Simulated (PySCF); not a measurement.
A calculated (PBE, PySCF 2.14, ANO-RCC-VTZP, scalar relativity by spin-free X2C-1e) atom or ion has these occupied shells.

```tsv
shell	electrons	orbital energy (eV)	rms radius, mean of both spins (bohr)
1s α	1	-95494.9	0.0172
1s β	1	-95494.9	0.0172
2s α	1	-17327.7	0.0695
2s β	1	-17327.7	0.0695
2p α	3	-14832.8	0.0644
2p β	3	-14832.8	0.0644
3s α	1	-4244.3	0.177
3s β	1	-4244.3	0.177
3p α	3	-3532.1	0.181
3p β	3	-3532.1	0.181
3d α	5	-2798.7	0.165
3d β	5	-2798.7	0.165
4s α	1	-1014.3	0.386
4s β	1	-1014.2	0.386
4p α	3	-779.34	0.413
4p β	3	-779.28	0.413
4d α	5	-506.65	0.436
4d β	5	-506.57	0.436
4f α	7	-213.57	0.455
4f β	7	-213.48	0.455
5s α	1	-204.69	0.836
5s β	1	-204.50	0.836
5p α	3	-136.51	0.947
5p β	3	-136.31	0.947
5d α	5	-58.621	1.20
5d β	5	-58.155	1.20
6s α	1	-37.953	2.00
6s β	1	-35.888	2.00
6p α	3	-24.109	2.49
```

Task: Name the element and its charge.

Result: At²⁺ (astatine, charge +2), in [Xe] 4f14 5d10 6s2 6p3, high-spin 4S determinant.
